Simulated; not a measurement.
Values are calculated unless marked as measured or tabulated.
Q: Coulomb parameter of the 3d shell of neutral manganese in the model configuration [Ar] 3d3.5 4s2 4p1.5, as a second difference U = [E(n + 0.25) + E(n - 0.25) - 2 E(n)] / (0.25)^2 with all orbitals relaxed. "Bare": the charge of the atom changes with n. "Screened": the 4p shell takes up the change at fixed total charge, which measures U(3d,3d) + U(4p,4p) - 2 U(3d,4p). Level of theory: scalar-relativistic Kohn-Sham, BLYP, spin-unpolarised, spherical densities, finite nucleus; Fermi nuclear charge, rms radius 3.7057 fm (a radial shooting solver on a logarithmic mesh with Libxc functionals). Estimate both.

A: U(bare) = 13.509 eV, U(screened by 4p) = 5.909 eV, against the Slater integral F0(3d,3d) = 23.839 eV with frozen orbitals. The step up makes a negative ion, whose loosely bound charge lowers the bare value.

Time and hardware: 5 timed runs behind this took 0.13 s of wall time each, on one thread (processor not recorded).
